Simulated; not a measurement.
`[AlH2][SiH2][SiH2][GaH2]` + `B1CN1` → `[GaH2][N]1BC1` + `[AlH2][SiH2][SiH3]`  (cleavage of the Ga–Si bond)

Calculated with an electronic-structure code (gas phase, PBE0-D4/def2-TZVP geometries, no zero-point term in ΔE). CCSD(T)/CBS is the MP2 limit (def2-TZVPP, def2-QZVPP) plus CCSD(T) − MP2 in def2-TZVPP, frozen cores. This one scheme is used for every species. DFT in def2-TZVPP. B3LYP here is the variant with VWN-RPA as its local correlation; programs differ in this. HSE06 is defined as in plane-wave codes. For Ga outer-core shells are correlated without core-valence functions, which leaves a few kJ/mol of doubt a bond. Scalar relativity is left out up to krypton. Each species was taken in one conformer, which may not be the lowest.

```
             level  ΔE (kcal/mol)  difference from CCSD(T)/CBS
       LDA (SPW92)           -5.3                          4.8
            PBE-D4           -5.6                          4.5
         revPBE-D4           -6.6                          3.5
         r2SCAN-D4           -8.6                          1.5
            B97M-V           -9.0                          1.1
           PBE0-D4           -6.5                          3.6
        r2SCANh-D4           -8.6                          1.5
        r2SCAN0-D4           -8.6                          1.5
          HSE06-D4           -6.4                          3.7
          BHLYP-D4          -10.6                         -0.5
           ωB97X-V          -10.3                         -0.2
           ωB97M-V           -9.6                          0.5
            B2PLYP          -11.2                         -1.1
          PBE-QIDH           -9.5                          0.6
               PBE           -5.8                          4.3
            r2SCAN           -8.7                          1.4
              PBE0           -6.8                          3.3
             B3LYP           -9.8                          0.3
           r2SCANh           -8.7                          1.4
           r2SCAN0           -8.8                          1.3
             HSE06           -6.7                          3.4
             BHLYP          -11.4                         -1.3
         CAM-B3LYP          -11.1                         -1.0
           LC-ωPBE           -8.7                          1.4
RPA@PBE/def2-TZVPP          -11.7                         -1.6
       HF/def2-SVP          -13.8                         -3.7
      MP2/def2-SVP          -13.0                         -2.9
     CCSD/def2-SVP          -11.6                         -1.5
  CCSD(T)/def2-SVP          -11.5                         -1.4
     HF/def2-TZVPP          -14.7                         -4.6
    MP2/def2-TZVPP          -12.5                         -2.4
SCS-MP2/def2-TZVPP          -13.5                         -3.4
   CCSD/def2-TZVPP          -11.4                         -1.3
CCSD(T)/def2-TZVPP          -11.0                         -0.9
     HF/def2-QZVPP          -15.0                         -4.9
    MP2/def2-QZVPP          -12.1                         -2.0
SCS-MP2/def2-QZVPP          -13.1                         -3.0
      HF/CBS(def2)          -15.0                         -4.9
     MP2/CBS(def2)          -11.7                         -1.6
    CCSD/CBS(def2)          -10.5                         -0.4
       CCSD(T)/CBS          -10.1                            0
```

Largest T1 diagnostic among the species: 0.014.

From PBE to PBE0 (25 % exact exchange), in def2-TZVPP and without D4, ΔE moves by −0.9 kcal/mol. In def2-TZVPP, CCSD(T) changes the Hartree–Fock value by +3.7 kcal/mol (the triples alone add +0.4 kcal/mol) and MP2 changes it by +2.1 kcal/mol.

CCSD(T)/CBS has its own doubt, a few kJ/mol and more with outer-core shells, so smaller differences from it don't rank the levels.

Wall-clock times of runs on species here (7 to 12 atoms): revPBE-D4/def2-TZVPP single point (4 runs), 0.86 to 3.2 s each on 2 to 4 threads; PBE0-D4/def2-TZVPP single point (4 runs), 1.1 to 6 s each on 2 to 4 threads; r2SCAN0-D4/def2-TZVPP single point (4 runs), 1.5 to 9.5 s each on 2 to 4 threads; B97M-V/def2-TZVPP single point (4 runs), 2.5 to 15 s each on 2 to 4 threads; PBE0-D4/def2-TZVP relaxation (4 runs), 7 s to 3.2 min each on 2 to 4 threads; CCSD(T)/def2-QZVPP single point, 8.6 min on 2 threads. They ran on various Arm Neoverse and Intel Xeon processors. The hosts were shared, so the times are rough. The program was a development build.
